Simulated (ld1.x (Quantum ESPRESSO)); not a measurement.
PBE PAW dataset for vanadium, scalar-relativistic all-electron reference.

Input for ld1.x (Quantum ESPRESSO) 7.5:

```
&input
   title='V', zed=23., rel=1, dft='PBE', iswitch=3,
   config='[Ar] 3d3 4s1 4p0',
   nld=3, rlderiv=3.05, eminld=-3.0, emaxld=5.0, deld=0.02
 /
 &inputp
   pseudotype=3, lpaw=.true., tm=.true., lloc=-1, rcloc=2.50,
   nlcc=.true., new_core_ps=.true.,
   which_augfun='GAUSS', rmatch_augfun=1.70,
   file_pseudopw='V.UPF', file_wfcaegen='ae.wfc', file_wfcncgen='nc.wfc', file_beta='beta', file_chi='chi', file_wfcusgen='us.wfc'
 /
6
4S  1  0   1.00   0.00  2.10  2.80  0.0
4S  1  0   0.00   0.65  2.10  2.80  0.0
4P  2  1   0.00   0.00  2.60  2.75  0.0
4P  2  1   0.00  -0.05  2.60  2.75  0.0
3D  3  2   3.00   0.00  1.95  2.10  0.0
3D  3  2   0.00  -0.60  1.95  2.10  0.0
 &test
   configts(1)='3d3 4s1 4p0'
 /
```

Command:

```bash
ld1.x < V.in > V.out
```

The program printed (shortened: banner, matrices, multipoles, cross overlaps and the repeated all-electron block are left out):

```
Program LD1 v.7.5
     --------------------------- All-electron run ----------------------------

     V
     scalar relativistic calculation

     atomic number is 23.00
     dft =PBE   lsd =0 sic =0 latt =0  beta=0.20 tr2=1.0E-14
     Exchange-correlation= PBE
                           (   1   4   3   4   0   0   0)
     mesh =1181 r(mesh) = 100.93793 a.u. xmin = -7.00 dx = 0.01250
     1 Ry =  13.60569312 eV, c = 137.03599908

     n l     nl                  e(Ry)          e(Ha)          e(eV)
     1 0     1S 1( 2.00)      -394.8615      -197.4308     -5372.3651
     2 0     2S 1( 2.00)       -44.8464       -22.4232      -610.1663
     2 1     2P 1( 6.00)       -37.5357       -18.7678      -510.6988
     3 0     3S 1( 2.00)        -5.7207        -2.8604       -77.8346
     3 1     3P 1( 6.00)        -3.7962        -1.8981       -51.6505
     3 2     3D 1( 3.00)        -0.9285        -0.4642       -12.6326
     4 0     4S 1( 1.00)        -0.8012        -0.4006       -10.9002
     4 1     4P 1( 0.00)        -0.5023        -0.2512        -6.8345

     final scf error:  4.0E-15 reached in  22 iterations

     Etot =   -1897.444328 Ry,    -948.722164 Ha,  -25816.045246 eV

     Ekin =    1915.055809 Ry,     957.527904 Ha,   26055.661649 eV
     Encl =   -4504.197628 Ry,   -2252.098814 Ha,  -61282.730690 eV
     Eh   =     781.589483 Ry,     390.794741 Ha,   10634.066648 eV
     Exc  =     -89.891992 Ry,     -44.945996 Ha,   -1223.042853 eV

     normalization and overlap integrals

     s(1S/1S) =  1.000000  <r> =   0.0664  <r2> =    0.0059  r(max) =   0.0435
     s(2S/2S) =  1.000000  <r> =   0.3082  <r2> =    0.1123  r(max) =   0.2565
     s(2P/2P) =  1.000000  <r> =   0.2741  <r2> =    0.0926  r(max) =   0.2074
     s(3S/3S) =  1.000000  <r> =   0.9489  <r2> =    1.0389  r(max) =   0.8204
     s(3P/3P) =  1.000000  <r> =   1.0167  <r2> =    1.2183  r(max) =   0.8411
     s(3D/3D) =  1.000000  <r> =   1.3832  <r2> =    2.5165  r(max) =   0.8954
     s(4S/4S) =  1.000000  <r> =   3.0431  <r2> =   10.5559  r(max) =   2.5909
     s(4P/4P) =  1.000000  <r> =   3.7888  <r2> =   16.4498  r(max) =   3.2043

     ------------------------ End of All-electron run ------------------------

     --------------------- Generating PAW atomic setup --------------------

      Generating local potential from pseudized AE potential:
      Matching radius rcloc =   2.5000

      Local pseudo, rcloc= 2.496 Estimated cut-off energy=     3.71 Ry

      Computing core charge for nlcc:

       r > 1.49 : true rho core
      Core charge pseudized with two Bessel functions
      Integrated core pseudo-charge :   8.85
      Wfc-us  4S rcutus= 2.828  Estimated cut-off energy=     5.72 Ry
      Wfc-us  4S rcutus= 2.828  Estimated cut-off energy=     9.25 Ry
      Wfc-us  4P rcutus= 2.758  Estimated cut-off energy=     9.53 Ry
      Wfc-us  4P rcutus= 2.758  Estimated cut-off energy=    10.17 Ry
      Wfc-us  3D rcutus= 2.095  Estimated cut-off energy=    26.60 Ry
      Wfc-us  3D rcutus= 2.095  Estimated cut-off energy=    31.19 Ry

     Required augmentation: GAUSS   radius:    1.700000
     Message from routine us2paw:
     GAUSS augmentation functions are ususally harder than BESSEL; use BESSEL instead unless you have discontinuity in local potential

     Estimated PAW energy =  -96.441708 Ryd

     ------------------- End of pseudopotential generation -------------------

     Computing logarithmic derivative in   3.06723
     Computing logarithmic derivative in   3.06723
     Computing the partial wave expansion
     R is outside the sphere for l=    0 j= 0.00
     R is outside the sphere for l=    0 j= 0.00
     R is outside the sphere for l=    1 j= 0.00
     R is outside the sphere for l=    1 j= 0.00
     R is outside the sphere for l=    2 j= 0.00
     R is outside the sphere for l=    2 j= 0.00

     ---------------------- Testing the pseudopotential ----------------------

     V
     scalar relativistic calculation

     atomic number is 23.00   valence charge is  5.00
     dft = SLA  PW   PBX  PBC   lsd =0 sic =0 latt =0  beta=0.20 tr2=1.0E-14
     mesh =1181 r(mesh) = 100.93793 xmin = -7.00 dx = 0.01250

     n l     nl             e AE (Ry)        e PS (Ry)    De AE-PS (Ry)
     3 2     3D   1( 3.00)       -0.92848       -0.92848        0.00000
     1 0     4S   1( 1.00)       -0.80115       -0.80115        0.00000
     2 1     4P   1( 0.00)       -0.50232       -0.50232        0.00000

     eps = 4.7E-16  iter =  3

     Etot =   -1897.444328 Ry,    -948.722164 Ha,  -25816.045246 eV
     Etotps =   -96.441710 Ry,     -48.220855 Ha,   -1312.156309 eV

     Ekin =      30.163443 Ry,      15.081722 Ha,     410.394551 eV
     Encl =     -45.296007 Ry,     -22.648003 Ha,    -616.283567 eV
     Ehrt =       8.582843 Ry,       4.291422 Ha,     116.775532 eV
     Ecxc =     -89.891990 Ry,     -44.945995 Ha,   -1223.042826 eV
     (Ecc =     -13.418526 Ry,      -6.709263 Ha,    -182.568350 eV)

     ---------------------- End of pseudopotential test ----------------------
```

Generation and configuration tests took about 2.1 s on one core of a shared server CPU.

Transferability test of the new file with ld1.x, input:

```
&input
   title='V', zed=23., rel=1, dft='PBE', iswitch=2,
   config='[Ar] 3d3 4s1 4p0'
 /
 &test
   file_pseudo='V.UPF', nconf=8,
   configts(1)='3d3 4s1 4p0',
   configts(2)='3d3 4s2 4p0',
   configts(3)='3d3 4s0 4p0',
   configts(4)='3d2 4s0 4p0',
   configts(5)='3d4 4s0 4p0',
   configts(6)='3d4 4s1 4p0',
   configts(7)='3d3 4s0 4p2',
   configts(8)='3d2 4s2 4p1'
 /
```

```bash
ld1.x < V.test.in > V.test.out
```

Pseudopotential blocks of its output, shortened (energy terms left out; the distinct warnings before each block abridged to one line each):

```
     ---------------------- Testing the pseudopotential ----------------------

     n l     nl             e AE (Ry)        e PS (Ry)    De AE-PS (Ry)
     3 2     3D   1( 3.00)       -0.92848       -0.92848        0.00000
     1 0     4S   1( 1.00)       -0.80115       -0.80115        0.00000
     2 1     4P   1( 0.00)       -0.50232       -0.50232        0.00000

     eps = 4.7E-16  iter =  3

     Etot =   -1897.444328 Ry,    -948.722164 Ha,  -25816.045246 eV
     Etotps =   -96.441710 Ry,     -48.220855 Ha,   -1312.156309 eV

     ---------------------- End of pseudopotential test ----------------------

          ---------------------- Testing the pseudopotential ----------------------

     n l     nl             e AE (Ry)        e PS (Ry)    De AE-PS (Ry)
     3 2     3D   1( 3.00)       -0.37958       -0.38005        0.00046
     1 0     4S   1( 2.00)       -0.34559       -0.34547       -0.00011
     2 1     4P   1( 0.00)       -0.10613       -0.10607       -0.00006

     eps = 2.7E-15  iter = 10

     Etot =   -1898.012815 Ry,    -949.006408 Ha,  -25823.779905 eV
     Etotps =   -97.010168 Ry,     -48.505084 Ha,   -1319.890580 eV
     dEtot_ae =      -0.568487 Ry
     dEtot_ps =      -0.568458 Ry,   Delta E=      -0.000029 Ry

     ---------------------- End of pseudopotential test ----------------------

          ---------------------- Testing the pseudopotential ----------------------

     n l     nl             e AE (Ry)        e PS (Ry)    De AE-PS (Ry)
     3 2     3D   1( 3.00)       -1.56677       -1.56987        0.00310
     1 0     4S   1( 0.00)       -1.30829       -1.30916        0.00087
     2 1     4P   1( 0.00)       -0.95286       -0.95342        0.00056

     eps = 3.0E-18  iter =  7

     Etot =   -1896.393595 Ry,    -948.196797 Ha,  -25801.749288 eV
     Etotps =   -95.390585 Ry,     -47.695293 Ha,   -1297.855032 eV
     dEtot_ae =       1.050734 Ry
     dEtot_ps =       1.051125 Ry,   Delta E=      -0.000391 Ry

     ---------------------- End of pseudopotential test ----------------------

          Warning: n=3, l=2 expected 0 nodes, found 1
     ---------------------- Testing the pseudopotential ----------------------

     n l     nl             e AE (Ry)        e PS (Ry)    De AE-PS (Ry)
     3 2     3D   1( 2.00)       -2.71620       -2.80634        0.09015  !
     1 0     4S   1( 0.00)       -2.04038       -2.06310        0.02273  !
     2 1     4P   1( 0.00)       -1.60409       -1.62080        0.01670  !

     eps = 5.3E-16  iter =  8

     Etot =   -1894.269646 Ry,    -947.134823 Ha,  -25772.851498 eV
     Etotps =   -93.226639 Ry,     -46.613320 Ha,   -1268.413041 eV
     dEtot_ae =       3.174682 Ry
     dEtot_ps =       3.215071 Ry,   Delta E=      -0.040389 Ry

     ---------------------- End of pseudopotential test ----------------------

          ---------------------- Testing the pseudopotential ----------------------

     n l     nl             e AE (Ry)        e PS (Ry)    De AE-PS (Ry)
     3 2     3D   1( 4.00)       -0.66059       -0.64874       -0.01185  !
     1 0     4S   1( 0.00)       -0.69797       -0.70143        0.00346
     2 1     4P   1( 0.00)       -0.42853       -0.43170        0.00317

     eps = 8.8E-15  iter = 10

     Etot =   -1897.483868 Ry,    -948.741934 Ha,  -25816.583212 eV
     Etotps =   -96.471602 Ry,     -48.235801 Ha,   -1312.563010 eV
     dEtot_ae =      -0.039540 Ry
     dEtot_ps =      -0.029892 Ry,   Delta E=      -0.009648 Ry

     ---------------------- End of pseudopotential test ----------------------

          ---------------------- Testing the pseudopotential ----------------------

     n l     nl             e AE (Ry)        e PS (Ry)    De AE-PS (Ry)
     3 2     3D   1( 4.00)       -0.17849       -0.17330       -0.00518  !
     1 0     4S   1( 1.00)       -0.28474       -0.28836        0.00362
     2 1     4P   1( 0.00)       -0.07731       -0.07961        0.00230

     eps = 1.6E-15  iter = 13

     Etot =   -1897.969752 Ry,    -948.984876 Ha,  -25823.194002 eV
     Etotps =   -96.961330 Ry,     -48.480665 Ha,   -1319.226101 eV
     dEtot_ae =      -0.525424 Ry
     dEtot_ps =      -0.519620 Ry,   Delta E=      -0.005804 Ry

     ---------------------- End of pseudopotential test ----------------------

          ---------------------- Testing the pseudopotential ----------------------

     n l     nl             e AE (Ry)        e PS (Ry)    De AE-PS (Ry)
     3 2     3D   1( 3.00)       -0.56504       -0.56650        0.00145
     1 0     4S   1( 0.00)       -0.45707       -0.45712        0.00006
     2 1     4P   1( 2.00)       -0.19417       -0.19414       -0.00002

     eps = 6.1E-15  iter = 12

     Etot =   -1897.509003 Ry,    -948.754502 Ha,  -25816.925197 eV
     Etotps =   -96.506343 Ry,     -48.253171 Ha,   -1313.035681 eV
     dEtot_ae =      -0.064675 Ry
     dEtot_ps =      -0.064633 Ry,   Delta E=      -0.000043 Ry

     ---------------------- End of pseudopotential test ----------------------

          ---------------------- Testing the pseudopotential ----------------------

     n l     nl             e AE (Ry)        e PS (Ry)    De AE-PS (Ry)
     3 2     3D   1( 2.00)       -0.78057       -0.81662        0.03605  !
     1 0     4S   1( 2.00)       -0.48216       -0.48482        0.00266
     2 1     4P   1( 1.00)       -0.19073       -0.19039       -0.00034

     eps = 5.8E-15  iter =  9

     Etot =   -1897.588153 Ry,    -948.794076 Ha,  -25818.002079 eV
     Etotps =   -96.569302 Ry,     -48.284651 Ha,   -1313.892282 eV
     dEtot_ae =      -0.143825 Ry
     dEtot_ps =      -0.127592 Ry,   Delta E=      -0.016233 Ry

     ---------------------- End of pseudopotential test ----------------------
```
